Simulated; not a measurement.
A set of 12 reactions (ligand exchange), with CCSD(T)/CBS values in kJ/mol:

| reaction | ΔE |
| --- | --- |
| `[SiH3][SbH][SiH3]` + `O[Si]S` → `[SiH3]O[Si]S` + `[SiH3][SbH2]` | -56.9 |
| `[CH3][In]([Cl])[I]` + H₂S → `[CH3][In]([SH])[Cl]` + HI | 57.6 |
| `N#C[O][GaH2]` + `CNC` → `C[N](C)[GaH2]` + `N#CO` | 42.9 |
| `[SiH3]CI` + `[NH2][AlH][OH]` → `[OH][AlH][NH][SiH3]` + `CI` | -53.8 |
| `F[Si](Cl)(Cl)[GeH3]` + NH₃ → `N[Si](F)(Cl)Cl` + GeH₄ | -57.7 |
| `F[B]([AlH2])[SiH3]` + H₂Se → `FB([SiH3])[SeH]` + `[AlH3]` | -120.5 |
| `[OH][In]([Cl])[Br]` + HCl → `[OH][In]([Cl])[Cl]` + HBr | 21.8 |
| `CCBCN` + CH₃NH₂ → `CNBCN` + `CC` | -143.5 |
| `[NH2][ZnH]` + `BNC` → `B[N](C)[ZnH]` + NH₃ | -0.9 |
| `[NH2][GeH]([OH])[CH2]Cl` + H₂S → `[NH2][GeH]([OH])[SH]` + `CCl` | -62.7 |
| `[AlH2][SiH2][SiH]1C[SiH2]1` + CH₃NH₂ → `CN[SiH2][AlH2]` + `C1[SiH2][SiH2]1` | 12.1 |
| `C=C=C([SiH3])CCl` + `CC(F)S` → `CC(F)S[SiH3]` + `C=C=CCCl` | -41.2 |

Isolated molecules relaxed with PBE0-D4/def2-TZVP; ΔE leaves out vibrations. CCSD(T)/CBS adds triple-zeta CCSD(T) − MP2 to the extrapolated MP2 energy (def2 sets, frozen cores). This one scheme is used for every species. DFT in def2-TZVPP. B3LYP here is the variant with VWN-RPA as its local correlation; programs differ in this. def2 core potentials past Kr. For Br, Ga, Ge, I, In, Sb, Se outer-core shells are correlated without core-valence functions, which leaves a few kJ/mol of doubt a bond. Scalar relativity is left out up to krypton. Each species was taken in one conformer, which may not be the lowest. Close contacts that the SMILES don't draw, and that count in the energies: H···Al 1.99 Å in `[AlH2][SiH2][SiH]1C[SiH2]1`.

Give the mean, mean absolute and largest difference (level minus CCSD(T)/CBS, kJ/mol) for: PBE-D4, PBE0-D4, B3LYP-D4, ωB97X-V, B2PLYP, PBE, r2SCAN, B3LYP, MP2/def2-TZVPP, SCS-MP2/def2-TZVPP, CCSD/def2-TZVPP, CCSD(T)/def2-TZVPP, MP2/def2-QZVPP, SCS-MP2/def2-QZVPP. (Best estimate.)

The calculation gave: 
| level | mean | mean absolute | largest |
| --- | --- | --- | --- |
| PBE-D4 | 3.8 | 7.2 | 20.1 |
| PBE0-D4 | 2.6 | 5.1 | 15.2 |
| B3LYP-D4 | -1.4 | 4.0 | 7.9 |
| ωB97X-V | -0.6 | 4.0 | 9.9 |
| B2PLYP | -2.9 | 5.3 | -14.3 |
| PBE | 3.2 | 7.5 | 15.2 |
| r2SCAN | -0.7 | 3.4 | -9.3 |
| B3LYP | -2.4 | 7.3 | -20.0 |
| MP2/def2-TZVPP | -2.6 | 3.6 | -12.4 |
| SCS-MP2/def2-TZVPP | -3.9 | 5.6 | -13.9 |
| CCSD/def2-TZVPP | -2.4 | 4.3 | -9.9 |
| CCSD(T)/def2-TZVPP | -1.9 | 2.9 | -7.1 |
| MP2/def2-QZVPP | -1.6 | 2.6 | -12.3 |
| SCS-MP2/def2-QZVPP | -3.0 | 4.6 | -13.9 |

The largest T1 diagnostic in the set is 0.016, for `[NH2][ZnH]` (customary mark 0.02).

CCSD(T)/CBS is a level of theory with its own doubt, and the functionals carry their triple-zeta basis error, so these figures describe this set and don't rank the functionals.

Wall-clock times of runs on species here (2 to 15 atoms): PBE-D4/def2-TZVPP single point (45 runs), 0.2 to 7 s each on 2 to 4 threads, plus one NVIDIA H100 GPU for one of the runs; B3LYP-D4/def2-TZVPP single point (45 runs), 0.25 to 10 s each on 2 to 4 threads, plus one NVIDIA H100 GPU for one of the runs; wB97X-V/def2-TZVPP single point (45 runs), 0.45 to 14 s each on 2 to 4 threads, plus one NVIDIA H100 GPU for one of the runs; MP2/def2-QZVPP single point (26 runs), 3.9 to 46 s each on 2 to 4 threads, plus one NVIDIA H100 GPU for 2 of the runs; PBE0-D4/def2-TZVP relaxation (45 runs), 0.6 s to 1.9 min each on 2 to 4 threads, plus one NVIDIA H100 GPU for 2 of the runs; PBE0-D4/def2-TZVP vibrational analysis (35 runs), 1.5 s to 4.3 min each on 2 to 4 threads. They ran on various AMD EPYC, Arm Neoverse and Intel Xeon processors (where recorded). Some hosts and some GPUs were shared, and the program was a development build.
